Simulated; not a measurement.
Start from `BB(C)F` and change one element to get `BB(C)I`.

PBE0-D4/def2-TZVP geometries, multiplicity 1.

Elements past krypton have def2 core potentials.

```tsv
property	`BB(C)F`
LUMO energy (B3LYP/def2-TZVPP) / eV	-2.19
HOMO–LUMO gap (PBE/def2-TZVPP) / eV	3.59
HOMO energy (B3LYP/def2-TZVPP) / eV	-7.84
LUMO energy (PBE/def2-TZVPP) / eV	-3.00
HOMO–LUMO gap (ωB97M-V/def2-TZVPP) / eV	10.30
LUMO energy (PBE0/def2-TZVPP) / eV	-1.96
```

Q: What does the change do to each property? (Best estimate.)

A: Computed: 
| property | `BB(C)I` | shift |
| --- | --- | --- |
| LUMO energy (B3LYP/def2-TZVPP) / eV | -1.72 | 0.47 |
| HOMO–LUMO gap (PBE/def2-TZVPP) / eV | 4.12 | 0.53 |
| HOMO energy (B3LYP/def2-TZVPP) / eV | -7.45 | 0.39 |
| LUMO energy (PBE/def2-TZVPP) / eV | -2.45 | 0.55 |
| HOMO–LUMO gap (ωB97M-V/def2-TZVPP) / eV | 10.16 | -0.14 |
| LUMO energy (PBE0/def2-TZVPP) / eV | -1.55 | 0.41 |

With PBE0 the HOMO rises by 0.35 eV and the LUMO rises by 0.41 eV, so the gap widens by about 0.06 eV. PBE moves the HOMO by 0.02 eV and ωB97M-V by 0.56 eV.

B3LYP here is the variant with VWN-RPA as its local correlation; programs differ in this.

Spin–orbit coupling is left out; it splits and shifts lone-pair levels of the heavy atoms by tenths of an eV.

Positive LUMOs are unbound, so they and the gaps depend on the basis.

Wall-clock times of runs on species here (9 atoms): PBE0-D4/def2-TZVPP single point (2 runs), 2 to 2.2 s each; B97M-V/def2-TZVPP single point (2 runs), 5.5 to 6 s each; PBE0-D4/def2-TZVP relaxation (2 runs), 20 to 50 s each; PBE0-D4/def2-TZVP vibrational analysis (2 runs), 75 s to 1.8 min each. They ran on 2 threads of AMD EPYC 7B13 or Intel Xeon 6975P-C. The hosts were shared, and the program was a development build.
